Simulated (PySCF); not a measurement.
Compound: cis-W(N2)2(CO)4, C4N4O4W (singlet state).
Bonds: W1–N2, W1–C4, W1–N6, W1–C8, W1–C10, W1–C12, N2–N3, C4–O5, N6–N7, C8–O9, C10–O11, C12–O13.

Method: PBE0-D3(BJ)/def2-SVP geometry optimisation, gas phase, def2 core potentials past Kr in PySCF; density fitting, grid level 1; the optimiser is geomeTRIC in internal coordinates, started from a GFN2-xTB structure with every atom displaced at random (about 0.03 Å).

Step 0: E = -20089.5010 eV
```
atom  x, y, z in Å  |  force x, y, z in eV/Å
W1      0.0775   -0.0767    0.0287   -4.311   4.192  -3.590
N2      0.0076   -0.0187    1.9425    0.063  -0.514   0.432
N3     -0.0261   -0.0147    3.0323   -0.120   0.208   4.000
C4      0.1276    0.0106   -2.0041   -0.887  -0.831  -3.216
O5      0.0065   -0.0148   -3.1634    0.551   0.350   2.409
N6      1.9371    0.0249    0.0342    9.542  -0.649   0.535
N7      3.0867    0.0120    0.0604   -3.720   0.368  -0.174
C8     -1.9475    0.0069   -0.0055   -5.610  -0.845   0.397
O9     -3.1373    0.0018    0.0431    4.610   0.309  -0.348
C10    -0.0047    2.0077    0.0496    0.122   0.231  -0.237
O11    -0.0558    3.1421    0.0218   -0.076   0.388   0.083
C12     0.0416   -2.0125    0.0301    0.081   0.594  -0.253
O13    -0.0825   -3.1206   -0.0475   -0.244  -3.802  -0.036
```

Step 1: E = -20090.8502 eV
```
atom  x, y, z in Å  |  force x, y, z in eV/Å
W1      0.0529   -0.0501    0.0073   -1.831   2.092  -1.603
N2      0.0570   -0.0327    2.0308   -0.137  -0.230   1.105
N3      0.0659   -0.0350    3.1406    0.034   0.079   0.368
C4      0.0443    0.0222   -2.0482   -0.355  -0.522  -0.322
O5     -0.0778    0.0184   -3.1904    0.263   0.184   0.476
N6      2.0443    0.0121    0.0959    3.566  -0.366   0.170
N7      3.1682    0.0050    0.1595   -1.624   0.169  -0.100
C8     -1.9990    0.0102   -0.0613   -1.086  -0.505   0.333
O9     -3.1539    0.0220   -0.0499    1.174   0.147  -0.157
C10    -0.0294    2.0522    0.0028    0.176  -0.474  -0.078
O11    -0.0860    3.1886   -0.0298   -0.070   0.291   0.033
C12     0.0242   -2.0661    0.0105   -0.168  -0.096  -0.326
O13    -0.0802   -3.1989   -0.0455    0.057  -0.770   0.102
```

Step 2: E = -20091.0826 eV
```
atom  x, y, z in Å  |  force x, y, z in eV/Å
W1      0.0361   -0.0231    0.0020   -0.672   0.372  -0.469
N2     -0.0841    0.0010    2.0909    0.340  -0.102   1.045
N3     -0.1336    0.0175    3.2033   -0.075   0.013  -0.530
C4      0.0723   -0.0098   -2.0242   -0.282  -0.046   0.386
O5      0.0246   -0.0055   -3.1657    0.102   0.023  -0.456
N6      2.1131    0.0304   -0.0320    0.282  -0.158   0.340
N7      3.2204    0.0494   -0.0366    0.442   0.054  -0.087
C8     -1.9912   -0.0314    0.0121    0.734   0.012  -0.096
O9     -3.1302   -0.0230    0.0322   -0.831  -0.008  -0.022
C10     0.0167    2.0460    0.0277   -0.056  -0.088  -0.120
O11    -0.0194    3.1867    0.0198    0.004   0.191   0.027
C12    -0.0057   -2.0738   -0.0312   -0.061  -0.554  -0.047
O13    -0.0884   -3.2165   -0.0761    0.072   0.290   0.029
```

Problem. Estimate the geometry and energy of step 3. (The exact step hangs on the optimiser's Hessian estimate; all steps are aligned on step 2, rigid shifts and turns removed.)

Solution. E = -20091.1465 eV, largest force 0.567 eV/Å
```
atom  x, y, z in Å  |  force x, y, z in eV/Å
W1      0.0065    0.0038   -0.0151   -0.167  -0.405  -0.004
N2      0.0627   -0.0297    2.1154   -0.076   0.119   0.425
N3      0.0923   -0.0356    3.2255   -0.001  -0.037  -0.300
C4     -0.0369    0.0150   -2.0268    0.143   0.094   0.156
O5     -0.0885    0.0365   -3.1706   -0.014  -0.043  -0.280
N6      2.1302   -0.0169    0.1111   -0.367   0.134  -0.187
N7      3.2331   -0.0190    0.1765    0.562  -0.041   0.064
C8     -2.0082   -0.0069   -0.0728    0.394   0.141   0.129
O9     -3.1507    0.0090   -0.1118   -0.463  -0.065  -0.034
C10    -0.0430    2.0602   -0.0391    0.029   0.147   0.076
O11    -0.0991    3.2022   -0.0668   -0.009   0.016  -0.037
C12    -0.0100   -2.0630   -0.0391   -0.062  -0.382   0.013
O13    -0.0578   -3.2078   -0.0642    0.032   0.323  -0.022
```

The energy changes by -0.0639 eV. The first-order estimate −F·Δx gives -0.1780 eV and the mean of the old and new forces, exact on a quadratic surface, -0.0658 eV. The step makes an angle of 80° with the force vector and moves no atom by more than 0.233 Å.

What follows is the cost of the whole optimisation. Hardware: one thread of an Arm Neoverse V1, shared host. Cost: 4.4 min of wall time, 0.94 GiB resident at most.
